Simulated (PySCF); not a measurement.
## Polarisability and C₆ of Ra⁺ (radium, charge +1)

[Rn] 7s1, 2S determinant. Computed with PySCF 2.14 in aug-cc-pwCVTZ-X2C, with scalar relativity by spin-free X2C-1e. Coupled (time-dependent) response in atomic units; α is the mean over directions.

```
method  mean α (bohr³)  C₆ (like pair)  S(−4)
   UHF           143.6            1761  14580
```

S(−4) is the Cauchy moment in α(ω) = α(0) + S(−4) ω² + …

α(iu) at UHF:

```
u (hartree)  α(iu) (bohr³)
          0          143.6
     0.0500          115.1
      0.100          74.63
      0.200          36.34
      0.300          23.44
      0.500          14.13
      0.750          9.365
       1.00          6.763
       1.50          4.055
       2.00          2.745
       3.00          1.544
       5.00         0.7072
```

For an ion, C₆ is the dispersion term alone; charge-induced terms of lower order in 1/R come first.

Spin-orbit coupling, which splits the p, d and f shells strongly at this Z, is absent.
